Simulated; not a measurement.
Reactions of C3H7ClO (`OCCCCl`).

Computed with an electronic-structure code on PBE0-D4/def2-TZVP structures; ΔE is electronic, products minus reactants. CCSD(T)/CBS adds triple-zeta CCSD(T) − MP2 to the extrapolated MP2 energy (def2 sets, frozen cores). This one scheme is used for every species. For Se outer-core shells are correlated without core-valence functions, which leaves a few kJ/mol of doubt a bond. Scalar relativity is left out up to krypton. Each species was taken in one conformer, which may not be the lowest.

(1) Order these by ΔE at CCSD(T)/CBS, lowest first. (Estimate.)
A. `OCCCCl` + H₂Se → `OC[SeH]` + `CCCl`
B. `OCCCCl` + H₂ → `CCCl` + CH₃OH
C. `OCCCCl` + `COC=O` → `COC(=O)CCO` + `CCl`
D. `OCCCCl` + `[ZnH2]` → `Cl[CH2][ZnH]` + ethanol

Largest T1 diagnostic: 0.016, for `[ZnH2]`.

Answers

(1) B (-48.2 kJ/mol), C (-31.3 kJ/mol), D (-17.5 kJ/mol), A (+7.0 kJ/mol).

Wall-clock times of runs on species here: PBE0-D4/def2-TZVP vibrational analysis (10 runs), 0.15 to 68 s each. They ran on 2 threads of various AMD EPYC and Arm Neoverse processors (where recorded). Some shared hosts; development build.
